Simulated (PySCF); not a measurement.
The vertical singlet excitations below were computed for one of the candidates. The calculation used TDDFT CAM-B3LYP/def2-SVPD, vertical, gas phase, core orbitals frozen in the response (PySCF 2.14.0, density-fitted response routines). Geometries: PBE0-D3(BJ)/def2-SVP, one conformer each.

```tsv
state	ν̃ (cm⁻¹)	f	main configurations (H = HOMO, L = LUMO)
S1	50000	0.0063	H→L (84%)
S2	53560	0.425	H→L+1 (76%), H→L+2 (12%)
S3	55980	0.024	H→L+2 (42%), H→L+4 (30%), H→L+3 (13%)
S4	57440	0.017	H→L+4 (55%), H→L+3 (16%), H→L+2 (13%)
S5	58020	0.010	H→L+3 (66%), H→L+2 (13%)
S6	60640	0.017	H→L+6 (44%), H→L+5 (31%), H→L+8 (11%)
S7	60770	0.014	H→L+5 (62%), H→L+6 (26%)
S8	64460	0.012	H→L+7 (43%), H→L+8 (29%), H→L+6 (12%)
S9	66170	0.0074	H→L+9 (34%), H→L+7 (32%), H→L+8 (21%)
S10	66610	0.017	H→L+9 (53%), H→L+8 (25%), H→L+7 (11%)
```

Triplets computed (Tamm–Dancoff): 4.12, 6.08, 6.85, 6.99 eV.

Question: Which candidate is it? All have the formula C5H12Si.
A. `C=CC[SiH2]CC`
B. `C=C[SiH2]CCC`
C. `C/C=C(/C)C[SiH3]`
D. `C=CCCC[SiH3]`

Answer: C. Its S1, at 6.20 eV, is the lowest among the candidates; the nearest of the others has S1 at 6.71 eV. S1 is HOMO→LUMO (84%). Löwdin shares by element: HOMO carbon 75% or more (atoms not listed hold the other 25%); LUMO silicon 27%, carbon 23% or more (atoms not listed hold the other 50%). At the same level the other candidates give, for their lowest levels:
- `C=C[SiH2]CCC`: 6.71 eV (f 0.010); 7.11 eV (f 0.494); 7.51 eV (f 0.028); 7.81 eV (f 0.005); 7.92 eV (f 0.012); T1 4.21 eV; HOMO -9.06, LUMO 0.76 eV
- `C=CC[SiH2]CC`: 6.73 eV (f 0.316); 6.91 eV (f 0.026); 7.42 eV (f 0.004); 7.57 eV (f 0.062); 7.71 eV (f 0.010); T1 4.20 eV; HOMO -8.39, LUMO 1.14 eV
- `C=CCCC[SiH3]`: 7.30 eV (f 0.040); 7.37 eV (f 0.527); 7.77 eV (f 0.006); 7.82 eV (f 0.031); 8.06 eV (f 0.002); T1 4.36 eV; HOMO -8.76, LUMO 1.18 eV

The values belong to the conformer `[CH3:1]/[CH:2]=[C:3](/[CH3:4])[CH2:5][SiH3:6]`: C2–C3–C5–Si6 88°.

Time and hardware: 4 timed runs behind this (TDDFT CAM-B3LYP/def2-SVPD; inputs of 18 atoms) took 89 s to 1.9 min of wall time each, on one thread of Arm Neoverse V1 or Intel Xeon Platinum 8488C (where recorded). Some hosts were shared with other jobs, which can slow a run.
